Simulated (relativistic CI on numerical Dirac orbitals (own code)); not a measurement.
Computed by Dirac-Coulomb-Breit CI, separate exchange-only KLI orbitals for each configuration, a model potential for QED, unscaled Slater integrals (own radial code, finite nucleus).

The strongest absorption lines from the ground level of an ion, among the configurations computed and to levels below about 415 eV (vacuum wavelength in Å, gf): 29.992 (0.039), 31.166 (0.45), 31.427 (0.38), 31.514 (2.8), 32.163 (0.06), 32.315 (0.51), 32.371 (1.2), 32.491 (0.04).

Problem. Which ion is it?
A. Fm52+
B. Hs60+
C. Fm54+
D. Rf56+

Solution. A. Fm52+ has 48 electrons and the ground level 4s2.4p6.4d10.4f2 3H_4; the strongest line goes to 4s2.4p6.4d9.4f3 3I°_5. The pattern of lines fixes the number of electrons, and along that sequence the line energies rise steadily with the charge (about as its square where n changes within one kind of shell, about linearly where n is kept but much faster in heavy ions where fine structure, which grows about as Z⁴, sets the gap, and irregularly where shells cross), which fixes Z. Configurations outside the model, such as inner-shell arrays, can give stronger lines. At this charge energies of transitions that change n are usually good to better than 1 %, and those within a shell (Δn = 0) to a few per cent.

LS names give the leading component of a level, which can be under half, so a name can repeat, a term be missing and a line seem to break the LS rules.

The run behind this took 1.1 s (wall time) on one thread (processor not recorded).
